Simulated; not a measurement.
Correlation energies of C₃H₅FOSi (`C/C(F)=C1\O[SiH2]1`) by basis set

Cartesian coordinates in Å:
```
C 1.315 1.077 -0.892
C 0.859 -0.169 -0.242
F 1.791 -1.144 -0.197
C -0.328 -0.412 0.278
O -1.448 0.458 0.341
Si -1.787 -1.036 1.046
H 1.617 0.884 -1.926
H 2.178 1.492 -0.364
H 0.509 1.811 -0.889
H -2.744 -1.905 0.331
H -1.961 -1.054 2.512
```

The species carries charge 0 and has multiplicity 1. Geometry: relaxed with PBE0-D4/def2-TZVP. Frozen core, restricted reference, the Gaussian-basis code of the program. CBS rows extrapolate triple and quadruple zeta; past MP2 they add the triple-zeta difference.

```
     basis     HF (Eh)  MP2 corr.
def2-TZVPP  -579.82189   -1.08148
def2-QZVPP  -579.84415   -1.16447
```

Task: Estimate the CCSD correlation energy and the (T) correction in each basis where they were run (hartree).

Result: 
```
     basis  CCSD corr.       (T)
def2-TZVPP    -1.11291  -0.04702
 CBS(def2)    -1.25738     as TZ
```

Wall times of runs on this molecule (11 atoms): PBE0-D4/def2-TZVPP single point, 3.2 s; MP2/def2-QZVPP single point, 26 s; PBE0-D4/def2-TZVP relaxation, 37 s. They ran on 4 threads of Arm Neoverse V1. The hosts were shared, so the times are rough. The program was a development build.
